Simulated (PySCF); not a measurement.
Isomers of C7H13FO2, mass 148.090 u with the commonest isotopes. Method used: PBE0/pcSseg-1 in PySCF (dipole) on a GFN2-xTB geometry, gas phase. One conformer each, none proved a minimum here; rigid rotors.

Question: Order these by rotational constant C, smallest first.
A. `[CH3:1][CH2:2][O:3][C@@H:4]1[CH2:5][C@H:6]1[C@@H:7]([F:8])[O:9][CH3:10]` with C1–C2–O3–C4 -69°, C2–O3–C4–C5 166°, C5–C6–C7–F8 32°, C6–C7–O9–C10 173°
B. `[CH3:1][CH2:2][O:3][C@@H:4]1[CH2:5][C@@H:6]1[C@@H:7]([F:8])[O:9][CH3:10]` with C1–C2–O3–C4 -75°, C2–O3–C4–C5 175°, C5–C6–C7–F8 67°, C6–C7–O9–C10 175°
C. `[CH3:1][CH2:2][C@@H:3]1[CH2:4][O:5][CH2:6][C@@H:7]([CH2:8][F:9])[O:10]1` with C1–C2–C3–C4 -172°, C6–C7–C8–F9 -80°, C2–C3–C4–O5 -175°, C3–C4–O5–C6 60°, C4–O5–C6–C7 -59°, O5–C6–C7–C8 -70°
D. `[CH3:1][O:2][C@@H:3]([CH3:4])[C:5]([CH3:6])([CH3:7])[C:8](=[O:9])[F:10]` with C1–O2–C3–C4 74°, O2–C3–C5–C6 -59°, C3–C5–C8–O9 130°

Answer: A (680.6 MHz), C (696.1 MHz), B (714.6 MHz), D (867.2 MHz).

Question: Order these by radius of gyration √(Σ m r²/M), largest first.
A. `[CH3:1][CH2:2][O:3][C@@H:4]1[CH2:5][C@H:6]1[C@@H:7]([F:8])[O:9][CH3:10]` with C1–C2–O3–C4 -69°, C2–O3–C4–C5 166°, C5–C6–C7–F8 32°, C6–C7–O9–C10 173°
B. `[CH3:1][O:2][C@@H:3]([CH3:4])[C:5]([CH3:6])([CH3:7])[C:8](=[O:9])[F:10]` with C1–O2–C3–C4 74°, O2–C3–C5–C6 -59°, C3–C5–C8–O9 130°
C. `[CH3:1][CH2:2][C@@H:3]1[CH2:4][O:5][CH2:6][C@@H:7]([CH2:8][F:9])[O:10]1` with C1–C2–C3–C4 -172°, C6–C7–C8–F9 -80°, C2–C3–C4–O5 -175°, C3–C4–O5–C6 60°, C4–O5–C6–C7 -59°, O5–C6–C7–C8 -70°
D. `[CH3:1][CH2:2][O:3][C@@H:4]1[CH2:5][C@@H:6]1[C@@H:7]([F:8])[O:9][CH3:10]` with C1–C2–O3–C4 -75°, C2–O3–C4–C5 175°, C5–C6–C7–F8 67°, C6–C7–O9–C10 175°

Answer: A (2.303 Å), C (2.279 Å), D (2.243 Å), B (2.162 Å).

Question: Order these by rotational constant A, largest first.
A. `[CH3:1][CH2:2][C@@H:3]1[CH2:4][O:5][CH2:6][C@@H:7]([CH2:8][F:9])[O:10]1` with C1–C2–C3–C4 -172°, C6–C7–C8–F9 -80°, C2–C3–C4–O5 -175°, C3–C4–O5–C6 60°, C4–O5–C6–C7 -59°, O5–C6–C7–C8 -70°
B. `[CH3:1][CH2:2][O:3][C@@H:4]1[CH2:5][C@@H:6]1[C@@H:7]([F:8])[O:9][CH3:10]` with C1–C2–O3–C4 -75°, C2–O3–C4–C5 175°, C5–C6–C7–F8 67°, C6–C7–O9–C10 175°
C. `[CH3:1][CH2:2][O:3][C@@H:4]1[CH2:5][C@H:6]1[C@@H:7]([F:8])[O:9][CH3:10]` with C1–C2–O3–C4 -69°, C2–O3–C4–C5 166°, C5–C6–C7–F8 32°, C6–C7–O9–C10 173°

Answer: A (2003 MHz), C (1846 MHz), B (1661 MHz).

```csv
SMILES,point group,Ia (u·Å²),Ib (u·Å²),Ic (u·Å²),κ,μa (D),μb (D),μc (D)
CC[C@@H]1COC[C@@H](CF)O1,C1,252.31,560.19,725.99,-0.68,1.96,0.37,0.08
CCO[C@@H]1C[C@H]1[C@@H](F)OC,C1,273.80,554.14,742.58,-0.60,1.66,1.25,0.66
CCO[C@@H]1C[C@@H]1[C@@H](F)OC,C1,304.29,478.54,707.26,-0.28,1.23,1.59,0.51
CO[C@@H](C)C(C)(C)C(=O)F,C1,248.13,553.73,582.80,-0.92,3.21,0.08,0.52
```

Cost: 4 timed runs behind this (PBE0/pcSseg-1 NMR shielding; inputs of 23 atoms) took 50 to 69 s of wall time each, on one thread of Arm Neoverse V1 or Intel Xeon Platinum 8375C (where recorded). Some hosts were shared with other jobs.
